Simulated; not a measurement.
A structure relaxed at PBE0-D4/def2-TZVP, charge 0, multiplicity 1:

```xyz
10

C    -0.1352   -1.6517   -0.3818
B     0.3133   -0.1719   -0.2616
O    -0.3288    0.6347    0.6590
C    -0.1535    1.9762    0.7083
O     0.1485    2.6659   -0.2108
H    -0.4612   -1.8446   -1.4112
H    -0.9404   -1.9316    0.2987
H     0.7177   -2.3210   -0.2247
H     1.2078    0.3007   -0.8982
H    -0.3681    2.3434    1.7222
```

(1) Give its formula and SMILES.

(2) Summarise the bond lengths by kind.

Answers

(1) C2H5BO2, `CBOC=O`.

(2) 1 × B–C 1.551 Å; 4 × C–H 1.091 to 1.100 Å; 1 × B–O 1.382 Å; 1 × B–H 1.195 Å; 2 × C–O 1.188 to 1.354 Å.

All numbers were calculated with an electronic-structure code.

Wall time of a run on this molecule: PBE0-D4/def2-TZVP vibrational analysis, 1.9 min. It ran on 2 threads of Intel Xeon Platinum 8488C. Shared host; development build.
